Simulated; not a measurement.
Consider the formal exchange of groups at the Si–N bond: `O/C=N/[SiH2]Cl` + `F[SiH](F)Cl` → `F[Si](F)(Cl)[SiH2]Cl` + `N=CO`.

Computed with an electronic-structure code on PBE0-D4/def2-TZVP structures; ΔE is electronic, products minus reactants. CBS: MP2 limit from def2 TZ/QZ plus the TZ coupled-cluster correction, frozen cores. This one scheme is used for every species. Each species was taken in one conformer, which may not be the lowest.

`O/C=N/[SiH2]Cl`:

Cartesian coordinates in Å:
```
O -0.660 1.887 1.432
C -0.591 0.921 0.518
N 0.391 0.146 0.409
Si 0.615 -1.127 -0.706
Cl -0.986 -1.340 -1.998
H 0.159 1.850 1.948
H -1.494 0.915 -0.098
H 1.809 -0.849 -1.532
H 0.756 -2.402 0.029
```

`F[SiH](F)Cl`:

Cartesian coordinates in Å:
```
F -0.673 0.955 -1.079
Si -0.061 -0.064 -0.043
F -1.071 -0.185 1.161
Cl 1.692 0.666 0.639
H 0.113 -1.372 -0.678
```

`F[Si](F)(Cl)[SiH2]Cl`:

```xyz
8

F    -0.223    2.028    0.963
Si    0.442    1.051   -0.089
F     2.010    1.151    0.121
Cl    0.005    1.729   -1.950
Si   -0.288   -1.147    0.222
Cl   -2.308   -1.175   -0.134
H    -0.030   -1.595    1.611
H     0.391   -2.042   -0.744
```

`N=CO`:

Z-matrix (Å, degrees):
```
C
O 1 1.336
N 1 1.258 2 122.1
H 1 1.092 2 110.5 3 -180.0
H 2 0.968 1 106.6 3 -0.0
H 3 1.014 1 111.3 2 180.0
```

```json
{"species": "`O/C=N/[SiH2]Cl`", "SCS-MP2/def2-QZVPP energy (Eh)": "-919.11564"}
{"species": "`F[SiH](F)Cl`", "SCS-MP2/def2-QZVPP energy (Eh)": "-949.10912"}
{"species": "`F[Si](F)(Cl)[SiH2]Cl`", "SCS-MP2/def2-QZVPP energy (Eh)": "-1698.55119"}
{"species": "`N=CO`", "SCS-MP2/def2-QZVPP energy (Eh)": "-169.63912"}
```

(1) Work out ΔE.

Largest T1 diagnostic among the species: 0.014.

Results:

(1) ΔE = (-1698.55119) + (-169.63912) − (-919.11564) − (-949.10912) = 0.03445 Eh = +90.4 kJ/mol. CCSD(T)/CBS gives +80.0 kJ/mol.

From PBE to PBE0 (25 % exact exchange), in def2-TZVPP and without D4, ΔE moves by +6.9 kJ/mol. In def2-TZVPP, CCSD(T) changes the Hartree–Fock value by −15.9 kJ/mol (the triples alone add −1.2 kJ/mol) and MP2 changes it by −5.6 kJ/mol. The D4 term adds −4.1 kJ/mol with B3LYP and −2.4 kJ/mol with PBE0; it sums over pairs of atoms, weighted by their polarisabilities, and B3LYP, whose exchange is more repulsive, gets the larger term.

B3LYP here is the variant with VWN-RPA as its local correlation; programs differ in this.

Wall-clock times of runs on species here (5 to 9 atoms): PBE0-D4/def2-TZVPP single point (4 runs), 0.85 to 4.1 s each on 2 to 4 threads; MP2/def2-QZVPP single point (3 runs), 13 to 19 s each on 2 to 4 threads; PBE0-D4/def2-TZVP relaxation (4 runs), 8 to 44 s each on 2 to 4 threads; CCSD(T)/def2-TZVPP single point (4 runs), 8 s to 3.5 min each on 2 to 4 threads; PBE0-D4/def2-TZVP vibrational analysis (3 runs), 23 s to 2.3 min each on 2 to 4 threads; CCSD(T)/def2-QZVPP single point, 9.2 min on 2 threads. They ran on Arm Neoverse V2 or Intel Xeon Platinum 8375C (where recorded). Some hosts were shared with other jobs. The program was a development build.
